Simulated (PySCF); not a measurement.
The aim was a calculation of HfI4 (SMILES [I][Hf]([I])([I])[I]), singlet, at a GFN2-xTB geometry (such geometries of metal compounds can be far from the true shape) (core potentials on Hf, I) with DF-PBE/def2-SV(P) in PySCF.

Input for PySCF:
```python
from pyscf import gto, scf, dft

mol = gto.Mole()
mol.atom = '''
Hf
I  1 2.774467
I  1 2.774467 2 109.471220
I  1 2.774467 2 109.471221 3 120.000000
I  1 2.774467 4 109.471221 3 120.000000
'''
mol.basis = 'def2-sv(p)'
mol.ecp = {'Hf': 'def2-sv(p)', 'I': 'def2-sv(p)'}
mol.verbose = 5
mol.build()

mf = dft.RKS(mol)
mf.xc = 'pbe'
mf.max_cycle = 4
mf = mf.density_fit(auxbasis='def2-universal-jkfit')
mf.kernel()
mf.analyze()
```

Output, abridged:

```
3 I 5py          0.00007  -0.00021  -0.00121  -0.00033
3 I 5pz         -0.00005   0.00052   0.00296   0.00081
3 I 6px          0.00603  -0.01799  -0.03297  -0.02285
3 I 6py          0.00058   0.01334   0.02033   0.00786
3 I 6pz         -0.00010  -0.03311  -0.05041  -0.01959
3 I 7px         -0.00429   0.02519   0.04003   0.01828
3 I 7py         -0.00057  -0.01005  -0.02091  -0.01077
3 I 7pz         -0.00083   0.02539   0.05230   0.02698
3 I 4dxy        -0.00002  -0.00002  -0.00112  -0.00017
3 I 4dyz         0.00009   0.00000   0.00028   0.00004
3 I 4dz^2        0.00001   0.00001   0.00046   0.00007
3 I 4dxz        -0.00007  -0.00001  -0.00081  -0.00013
3 I 4dx2-y2      0.00007  -0.00000   0.00024   0.00003
3 I 5dxy         0.00092  -0.00815  -0.01936  -0.00961
3 I 5dyz        -0.00103  -0.00188  -0.00463  -0.00228
3 I 5dz^2       -0.00024  -0.00324  -0.00778  -0.00385
3 I 5dxz        -0.00007   0.00582   0.01389   0.00689
3 I 5dx2-y2     -0.00072  -0.00366  -0.00840  -0.00368
4 I 4s           0.11192  -0.16329  -0.00054  -0.00011
4 I 5s          -0.03895   0.05585   0.00115  -0.00055
4 I 6s          -0.15755   0.18521  -0.03834  -0.02571
4 I 7s          -0.27799   0.42437   0.01324   0.00808
4 I 4px         -0.00028  -0.00045  -0.00443  -0.00134
4 I 4py          0.00028  -0.00030  -0.00195  -0.00059
4 I 4pz          0.00048  -0.00074  -0.00478  -0.00143
4 I 5px          0.00020   0.00019   0.00478   0.00123
4 I 5py         -0.00007   0.00021   0.00121   0.00033
4 I 5pz         -0.00005   0.00052   0.00296   0.00081
4 I 6px          0.00598  -0.01799  -0.03297  -0.02285
4 I 6py         -0.00058  -0.01334  -0.02033  -0.00786
4 I 6pz         -0.00046  -0.03311  -0.05041  -0.01959
4 I 7px         -0.00427   0.02519   0.04003   0.01828
4 I 7py          0.00055   0.01005   0.02091   0.01077
4 I 7pz         -0.00047   0.02539   0.05230   0.02698
4 I 4dxy         0.00001   0.00002   0.00112   0.00017
4 I 4dyz        -0.00009  -0.00000  -0.00028  -0.00004
4 I 4dz^2        0.00001   0.00001   0.00046   0.00007
4 I 4dxz        -0.00007  -0.00001  -0.00081  -0.00013
4 I 4dx2-y2      0.00006  -0.00000   0.00024   0.00003
4 I 5dxy        -0.00087   0.00815   0.01936   0.00961
4 I 5dyz         0.00112   0.00188   0.00463   0.00228
4 I 5dz^2       -0.00017  -0.00324  -0.00778  -0.00385
4 I 5dxz         0.00004   0.00582   0.01389   0.00689
4 I 5dx2-y2     -0.00070  -0.00366  -0.00840  -0.00368
Dipole moment(X, Y, Z, Debye): -0.02799,  0.00093,  0.01924
```

Problem. Find the mistake and give the fix.

Solution. max_cycle is too small for the SCF. The run doesn't converge: `SCF not converged.`. Mend: leave the default of 50.
```diff
 mf.xc = 'pbe'
-mf.max_cycle = 4
 mf = mf.density_fit(auxbasis='def2-universal-jkfit')
```
The mended run converges to -1239.04906 Eh.
